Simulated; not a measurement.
Values are calculated unless marked as measured or tabulated.
At2+, configuration [Hg] 6p3 (the NIST ground configuration). Level of theory: scalar-relativistic Kohn-Sham, PBE, spin-polarised, spherical densities, point nucleus; open shells are filled with parallel spins first (spin-orbit coupling, left out, can overturn this in heavy ions) (a radial shooting solver on a logarithmic mesh with Libxc functionals).

Normalised radial functions P(r) = r R(r), r in bohr:

r           5p up  6s down
0.002658   0.0172   0.0804
0.003574   0.0276   0.0914
0.004844   0.0443   0.0997
0.006512   0.0694   0.1014
0.008826   0.1073   0.0918
0.01187    0.1588   0.0659
0.01608    0.2257   0.0183
0.02162    0.2950  -0.0462
0.0293     0.3441  -0.1159
0.0394     0.3256  -0.1546
0.05339    0.1848  -0.1208
0.07178   -0.0831   0.0029
0.09729   -0.3870   0.1650
0.1308    -0.4733   0.2132
0.1773    -0.1345   0.0334
0.2383     0.4492  -0.2415
0.323      0.6950  -0.2702
0.4378     0.1407   0.0988
0.5886    -0.7774   0.4472
0.7977    -1.2603   0.2829
1.072     -1.0039  -0.3185
1.453     -0.4678  -0.8108
1.954     -0.1329  -0.8127
2.648     -0.0195  -0.4847
3.561     -0.0014  -0.1794
4.826     0.0000  -0.0353
6.488     0.0000  -0.0035

5p up: eigenvalue -135.91 eV, 3 radial nodes at r = 0.0662, 0.190, 0.459 bohr, <r> = 0.895 bohr, 90 % of the charge inside 1.28 bohr. 6s down: eigenvalue -35.984 eV, 5 radial nodes at r = 0.0176, 0.0714, 0.184, 0.410, 0.927 bohr, <r> = 1.87 bohr, 90 % of the charge inside 2.69 bohr.

Cost: the run behind this took 0.32 s of wall time on one thread (processor not recorded).
